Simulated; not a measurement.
Reaction (redistribution): `O=C[CH2][ZnH]` + `C[O][Hf]([Cl])([N](C)C)[N](C)C` → `[CH3][Zn][CH2]C=O` + `C[NH][Hf]([Cl])([O]C)[N](C)C`

Gas-phase electronic energies from the program, PBE0-D4/def2-TZVP geometries. CBS: MP2 limit from def2 TZ/QZ plus the TZ coupled-cluster correction, frozen cores. def2 core potentials past Kr. For Hf outer-core shells are correlated without core-valence functions, which leaves a few kJ/mol of doubt a bond. Scalar relativity is left out up to krypton. One conformer a species, not always the lowest.

| species | CCSD(T)/CBS(def2) energy (Eh) |
| --- | --- |
| `O=C[CH2][ZnH]` | -1932.03338 |
| `C[O][Hf]([Cl])([N](C)C)[N](C)C` | -891.73679 |
| `[CH3][Zn][CH2]C=O` | -1971.30718 |
| `C[NH][Hf]([Cl])([O]C)[N](C)C` | -852.48432 |

(1) Work out ΔE.

Largest T1 diagnostic among the species: 0.016.

## Answers

(1) ΔE = (-1971.30718) + (-852.48432) − (-1932.03338) − (-891.73679) = -0.02133 Eh = -56.0 kJ/mol.

The D4 term adds +10.1 kJ/mol with B3LYP and +5.9 kJ/mol with PBE0; it sums over pairs of atoms, weighted by their polarisabilities, and B3LYP, whose exchange is more repulsive, gets the larger term.

B3LYP here is the variant with VWN-RPA as its local correlation; programs differ in this.

Wall-clock times of runs on species here (8 to 25 atoms): PBE0-D4/def2-TZVP relaxation (4 runs), 11 s to 5.1 min each. They ran on 2 to 4 threads of AMD EPYC 7R13 or AMD EPYC 9R45 (where recorded), plus one NVIDIA H100 GPU for 3 of the runs. Some hosts and some GPUs were shared, and the program was a development build.
